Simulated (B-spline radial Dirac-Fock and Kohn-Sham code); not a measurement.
## Pa²⁺: N5-O23O23 lines in intermediate coupling

System: protactinium as Pa²⁺, [Rn] 5f2 6d1.

Method: multi-electron Dirac-Fock with separately optimised hole states, Breit and Lamb-shift corrections added in first order. Computed with a radial atomic solver. The two-hole levels come from diagonalising the Coulomb interaction among the jj configurations; intensities are independent-particle Coulomb rates. Kinetic energies are from the vacuum level. Correlation and solid-state effects are left out. Open outer shells are spectators and are not coupled to the holes.

| kinetic energy (eV) | J | leading jj holes (weight) | leading LS term (weight) |
| --- | --- | --- | --- |
| 173.8 | 0 | O2O2 (1.00) | ³P0 (0.62) |
| 225.5 | 2 | O2O3 (1.00) | ¹D2 (0.70) |
| 228.3 | 1 | O2O3 (1.00) | ³P1 (1.00) |
| 272.5 | 0 | O3O3 (1.00) | ¹S0 (0.62) |
| 277.7 | 2 | O3O3 (1.00) | ³P2 (0.70) |

The intensity is shared as follows: 225.5 eV 72.2 %, 277.7 eV 20.1 %, 173.8 eV 5.1 %, 228.3 eV 1.8 %, 272.5 eV 0.8 %.

The strongest line, by its leading LS label ¹D2, lies at 225.5 eV. The mean weight of the leading component is 1.00 in jj and 0.73 in LS coupling, so jj labels describe these levels better.
